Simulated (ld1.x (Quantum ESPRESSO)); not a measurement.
Building the ultrasoft potential for copper (Cu) (PBE, scalar-relativistic).

The input file (ld1.x (Quantum ESPRESSO) 7.5):

```
&input
   title='Cu', zed=29., rel=1, dft='PBE', iswitch=3,
   config='[Ar] 3d10 4s1 4p0',
   nld=3, rlderiv=1.55, eminld=-10.0, emaxld=5.0, deld=0.04
 /
 &inputp
   pseudotype=3, tm=.true., lloc=-1, rcloc=1.15,
   nlcc=.true., new_core_ps=.true., rcore=0.80,
   which_augfun='PSQ', rmatch_augfun_nc=.true.,
   file_pseudopw='Cu.UPF', file_wfcaegen='ae.wfc', file_wfcncgen='nc.wfc', file_beta='beta', file_chi='chi', file_wfcusgen='us.wfc'
 /
6
3S  1  0   2.00   0.00  1.00  1.30  0.0
4S  2  0   1.00   0.00  1.00  1.30  0.0
3P  2  1   6.00   0.00  1.05  1.40  0.0
4P  3  1   0.00   0.00  1.05  1.40  0.0
3D  3  2  10.00   0.00  1.00  1.35  0.0
3D  3  2   0.00   1.95  1.00  1.35  0.0
 &test
   configts(1)='3s2 3p6 3d10 4s1 4p0'
 /
```

Command:

```bash
ld1.x < Cu.in > Cu.out
```

Resulting log (shortened: banner, matrices, multipoles, cross overlaps and the repeated all-electron block are left out):

```
Program LD1 v.7.5
     --------------------------- All-electron run ----------------------------

     Cu
     scalar relativistic calculation

     atomic number is 29.00
     dft =PBE   lsd =0 sic =0 latt =0  beta=0.20 tr2=1.0E-14
     Exchange-correlation= PBE
                           (   1   4   3   4   0   0   0)
     mesh =1199 r(mesh) = 100.25372 a.u. xmin = -7.00 dx = 0.01250
     1 Ry =  13.60569312 eV, c = 137.03599908

     n l     nl                  e(Ry)          e(Ha)          e(eV)
     1 0     1S 1( 2.00)      -650.5489      -325.2745     -8851.1694
     2 0     2S 1( 2.00)       -78.0904       -39.0452     -1062.4738
     2 1     2P 1( 6.00)       -67.3965       -33.6983      -916.9763
     3 0     3S 1( 2.00)        -8.4305        -4.2153      -114.7030
     3 1     3P 1( 6.00)        -5.3024        -2.6512       -72.1430
     3 2     3D 1(10.00)        -0.3703        -0.1851        -5.0378
     4 0     4S 1( 1.00)        -0.3388        -0.1694        -4.6093
     4 1     4P 1( 0.00)        -0.0512        -0.0256        -0.6967

     final scf error:  5.3E-15 reached in  32 iterations

     Etot =   -3309.701531 Ry,   -1654.850765 Ha,  -45030.783357 eV

     Ekin =    3358.932341 Ry,    1679.466170 Ha,   45700.602648 eV
     Encl =   -7969.314771 Ry,   -3984.657386 Ha, -108428.051175 eV
     Eh   =    1435.751702 Ry,     717.875851 Ha,   19534.397054 eV
     Exc  =    -135.070802 Ry,     -67.535401 Ha,   -1837.731883 eV

     normalization and overlap integrals

     s(1S/1S) =  1.000000  <r> =   0.0521  <r2> =    0.0037  r(max) =   0.0341
     s(2S/2S) =  1.000000  <r> =   0.2352  <r2> =    0.0653  r(max) =   0.1960
     s(2P/2P) =  1.000000  <r> =   0.2064  <r2> =    0.0523  r(max) =   0.1585
     s(3S/3S) =  1.000000  <r> =   0.7119  <r2> =    0.5863  r(max) =   0.6112
     s(3P/3P) =  1.000000  <r> =   0.7494  <r2> =    0.6650  r(max) =   0.6189
     s(3D/3D) =  1.000000  <r> =   1.0474  <r2> =    1.5756  r(max) =   0.6036
     s(4S/4S) =  1.000000  <r> =   2.9362  <r2> =   10.2155  r(max) =   2.2710
     s(4P/4P) =  1.000000  <r> =   5.1791  <r2> =   33.4210  r(max) =   3.6517

     ------------------------ End of All-electron run ------------------------

     --------------------- Generating US pseudopotential ---------------------

      Generating local potential from pseudized AE potential:
      Matching radius rcloc =   1.1500

      Local pseudo, rcloc= 1.142 Estimated cut-off energy=    19.22 Ry

      Computing core charge for nlcc:

       r > 0.80 : true rho core
      Core charge pseudized with two Bessel functions
      Integrated core pseudo-charge :   0.14
      Wfc-us  3S rcutus= 1.294  Estimated cut-off energy=    32.97 Ry
      Wfc-us  4S rcutus= 1.294  Estimated cut-off energy=    67.85 Ry
      Wfc-us  3P rcutus= 1.395  Estimated cut-off energy=    44.02 Ry
      Wfc-us  4P rcutus= 1.395  Estimated cut-off energy=    83.26 Ry
      Wfc-us  3D rcutus= 1.360  Estimated cut-off energy=    62.54 Ry
      Wfc-us  3D rcutus= 1.360  Estimated cut-off energy=   107.89 Ry

     Q pseudized with Bessel functions
     Expected ecutrho=     399.1217 due to l1=  2   l2=  2

     ------------------- End of pseudopotential generation -------------------

     Computing logarithmic derivative in   1.55111
     Computing logarithmic derivative in   1.55111
     Computing the partial wave expansion
     R is outside the sphere for l=    0 j= 0.00
     R is outside the sphere for l=    0 j= 0.00
     R is outside the sphere for l=    1 j= 0.00
     R is outside the sphere for l=    1 j= 0.00
     R is outside the sphere for l=    2 j= 0.00
     R is outside the sphere for l=    2 j= 0.00

     ---------------------- Testing the pseudopotential ----------------------

     Cu
     scalar relativistic calculation

     atomic number is 29.00   valence charge is 19.00
     dft =PBE   lsd =0 sic =0 latt =0  beta=0.20 tr2=1.0E-14
     mesh =1199 r(mesh) = 100.25372 xmin = -7.00 dx = 0.01250

     n l     nl             e AE (Ry)        e PS (Ry)    De AE-PS (Ry)
     1 0     3S   1( 2.00)       -8.43051       -8.43049       -0.00002
     2 1     3P   1( 6.00)       -5.30241       -5.30240       -0.00002
     3 2     3D   1(10.00)       -0.37027       -0.37026       -0.00001
     2 0     4S   1( 1.00)       -0.33878       -0.33877       -0.00000
     3 1     4P   1( 0.00)       -0.05121       -0.05121       -0.00000

     eps = 1.0E-16  iter =  8

     Etot =   -3309.701531 Ry,   -1654.850765 Ha,  -45030.783357 eV
     Etotps =  -395.614882 Ry,    -197.807441 Ha,   -5382.614681 eV

     Ekin =      80.710875 Ry,      40.355438 Ha,    1098.127402 eV
     Encl =    -864.168309 Ry,    -432.084155 Ha,  -11757.608819 eV
     Ehrt =     353.987242 Ry,     176.993621 Ha,    4816.241783 eV
     Ecxc =     -38.120159 Ry,     -19.060079 Ha,    -518.651179 eV
     (Ecc =      -0.153894 Ry,      -0.076947 Ha,      -2.093840 eV)
     Epseu=      71.975468 Ry,      35.987734 Ha,     979.276131 eV

     ---------------------- End of pseudopotential test ----------------------
```

The ghost test of this file was not conclusive. Its overlap operator is not positive definite in a basis up to 400 Ry (lowest eigenvalue s -0.0009, p -0.12), so the file is unfit for use: the generalised eigenproblem breaks down once the basis is large enough, and its test numbers describe a broken file.

Generation and configuration tests took about 3 s on one core of a shared server CPU.

Transferability test of the new file with ld1.x, input:

```
&input
   title='Cu', zed=29., rel=1, dft='PBE', iswitch=2,
   config='[Ar] 3d10 4s1 4p0'
 /
 &test
   file_pseudo='Cu.UPF', nconf=8,
   configts(1)='3s2 3p6 3d10 4s1 4p0',
   configts(2)='3s2 3p6 3d10 4s0 4p0',
   configts(3)='3s2 3p6 3d9 4s0 4p0',
   configts(4)='3s2 3p6 3d8 4s0 4p0',
   configts(5)='3s2 3p6 3d7 4s0 4p0',
   configts(6)='3s2 3p5 3d10 4s1 4p0',
   configts(7)='3s1 3p6 3d10 4s1 4p0',
   configts(8)='3s2 3p6 3d10 4s0.5 4p0'
 /
```

```bash
ld1.x < Cu.test.in > Cu.test.out
```

Pseudopotential blocks of its output, shortened (energy terms left out; the distinct warnings before each block abridged to one line each):

```
     ---------------------- Testing the pseudopotential ----------------------

     n l     nl             e AE (Ry)        e PS (Ry)    De AE-PS (Ry)
     1 0     3S   1( 2.00)       -8.43051       -8.43049       -0.00002
     2 1     3P   1( 6.00)       -5.30241       -5.30240       -0.00002
     3 2     3D   1(10.00)       -0.37027       -0.37026       -0.00001
     2 0     4S   1( 1.00)       -0.33878       -0.33877       -0.00000
     3 1     4P   1( 0.00)       -0.05121       -0.05121       -0.00000

     eps = 1.0E-16  iter =  8

     Etot =   -3309.701531 Ry,   -1654.850765 Ha,  -45030.783357 eV
     Etotps =  -395.614882 Ry,    -197.807441 Ha,   -5382.614681 eV

     ---------------------- End of pseudopotential test ----------------------

          ---------------------- Testing the pseudopotential ----------------------

     n l     nl             e AE (Ry)        e PS (Ry)    De AE-PS (Ry)
     1 0     3S   1( 2.00)       -9.06400       -9.06334       -0.00065
     2 1     3P   1( 6.00)       -5.93825       -5.93757       -0.00068
     3 2     3D   1(10.00)       -1.00387       -1.00394        0.00007
     2 0     4S   1( 0.00)       -0.87409       -0.87384       -0.00025
     3 1     4P   1( 0.00)       -0.48142       -0.48150        0.00008

     eps = 9.3E-15  iter = 11

     Etot =   -3309.102669 Ry,   -1654.551334 Ha,  -45022.635421 eV
     Etotps =  -395.016071 Ry,    -197.508036 Ha,   -5374.467446 eV
     dEtot_ae =       0.598862 Ry
     dEtot_ps =       0.598811 Ry,   Delta E=       0.000051 Ry

     ---------------------- End of pseudopotential test ----------------------

          ---------------------- Testing the pseudopotential ----------------------

     n l     nl             e AE (Ry)        e PS (Ry)    De AE-PS (Ry)
     1 0     3S   1( 2.00)      -10.31083      -10.31257        0.00174
     2 1     3P   1( 6.00)       -7.17487       -7.17638        0.00151
     3 2     3D   1( 9.00)       -2.17762       -2.17850        0.00088
     2 0     4S   1( 0.00)       -1.64243       -1.64270        0.00027
     3 1     4P   1( 0.00)       -1.12816       -1.13872        0.01057  !

     eps = 5.2E-16  iter =  9

     Etot =   -3307.534761 Ry,   -1653.767381 Ha,  -45001.302955 eV
     Etotps =  -393.447311 Ry,    -196.723656 Ha,   -5353.123376 eV
     dEtot_ae =       2.166770 Ry
     dEtot_ps =       2.167571 Ry,   Delta E=      -0.000801 Ry

     ---------------------- End of pseudopotential test ----------------------

          ---------------------- Testing the pseudopotential ----------------------

     n l     nl             e AE (Ry)        e PS (Ry)    De AE-PS (Ry)
     1 0     3S   1( 2.00)      -11.81043      -11.80913       -0.00130
     2 1     3P   1( 6.00)       -8.65850       -8.65708       -0.00142
     3 2     3D   1( 8.00)       -3.59499       -3.58974       -0.00525  !
     2 0     4S   1( 0.00)       -2.53770       -2.53803        0.00032
     3 1     4P   1( 0.00)       -1.91536       -1.95630        0.04094  !

     eps = 3.8E-16  iter = 12

     Etot =   -3304.666857 Ry,   -1652.333428 Ha,  -44962.283127 eV
     Etotps =  -390.580552 Ry,    -195.290276 Ha,   -5314.119137 eV
     dEtot_ae =       5.034674 Ry
     dEtot_ps =       5.034330 Ry,   Delta E=       0.000344 Ry

     ---------------------- End of pseudopotential test ----------------------

          BEWARE! Errors in PS-KS equations
     Warning: n=1, l=0 expected 0 nodes, found 1
     Warning: n=2, l=0 expected 1 nodes, found 3
     Warning: n=2, l=1 expected 0 nodes, found 1
     ---------------------- Testing the pseudopotential ----------------------

     n l     nl             e AE (Ry)        e PS (Ry)    De AE-PS (Ry)
     1 0     3S   1( 2.00)      -13.50856      -13.50856        0.00000
     2 1     3P   1( 6.00)      -10.33679      -10.33679        0.00000
     3 2     3D   1( 7.00)       -5.21378       -5.53206        0.31828  !
     2 0     4S   1( 0.00)       -3.53893       -3.53893        0.00000
     3 1     4P   1( 0.00)       -2.81949       -2.81949        0.00000

     eps = 2.8E-20  iter =  4

     Etot =   -3300.278327 Ry,   -1650.139164 Ha,  -44902.574139 eV
     Etotps =  -127.916213 Ry,     -63.958106 Ha,   -1740.388738 eV
     dEtot_ae =       9.423204 Ry
     dEtot_ps =     267.698669 Ry,   Delta E=    -258.275466 Ry

     ---------------------- End of pseudopotential test ----------------------

          ---------------------- Testing the pseudopotential ----------------------

     n l     nl             e AE (Ry)        e PS (Ry)    De AE-PS (Ry)
     1 0     3S   1( 2.00)       -9.58993       -9.58981       -0.00011
     2 1     3P   1( 5.00)       -6.45223       -6.44962       -0.00262
     3 2     3D   1(10.00)       -1.44585       -1.44833        0.00248
     2 0     4S   1( 1.00)       -1.00631       -1.00591       -0.00040
     3 1     4P   1( 0.00)       -0.56762       -0.57412        0.00650  !

     eps = 6.8E-15  iter =  9

     Etot =   -3303.855838 Ry,   -1651.927919 Ha,  -44951.248655 eV
     Etotps =  -389.768429 Ry,    -194.884214 Ha,   -5303.069632 eV
     dEtot_ae =       5.845693 Ry
     dEtot_ps =       5.846453 Ry,   Delta E=      -0.000761 Ry

     ---------------------- End of pseudopotential test ----------------------

          ---------------------- Testing the pseudopotential ----------------------

     n l     nl             e AE (Ry)        e PS (Ry)    De AE-PS (Ry)
     1 0     3S   1( 1.00)       -9.60294       -9.60564        0.00270
     2 1     3P   1( 6.00)       -6.46440       -6.46440        0.00000
     3 2     3D   1(10.00)       -1.45712       -1.45979        0.00267
     2 0     4S   1( 1.00)       -1.00538       -1.00506       -0.00031
     3 1     4P   1( 0.00)       -0.56686       -0.57436        0.00750  !

     eps = 4.0E-15  iter = 11

     Etot =   -3300.717584 Ry,   -1650.358792 Ha,  -44908.550533 eV
     Etotps =  -386.627702 Ry,    -193.313851 Ha,   -5260.337865 eV
     dEtot_ae =       8.983947 Ry
     dEtot_ps =       8.987180 Ry,   Delta E=      -0.003233 Ry

     ---------------------- End of pseudopotential test ----------------------

          ---------------------- Testing the pseudopotential ----------------------

     n l     nl             e AE (Ry)        e PS (Ry)    De AE-PS (Ry)
     1 0     3S   1( 2.00)       -8.73050       -8.73015       -0.00035
     2 1     3P   1( 6.00)       -5.60357       -5.60321       -0.00036
     3 2     3D   1(10.00)       -0.67108       -0.67107       -0.00001
     2 0     4S   1( 0.50)       -0.59517       -0.59505       -0.00012
     3 1     4P   1( 0.00)       -0.25132       -0.25130       -0.00002

     eps = 5.9E-15  iter =  9

     Etot =   -3309.469123 Ry,   -1654.734561 Ha,  -45027.621283 eV
     Etotps =  -395.382480 Ry,    -197.691240 Ha,   -5379.452692 eV
     dEtot_ae =       0.232408 Ry
     dEtot_ps =       0.232402 Ry,   Delta E=       0.000006 Ry

     ---------------------- End of pseudopotential test ----------------------
```
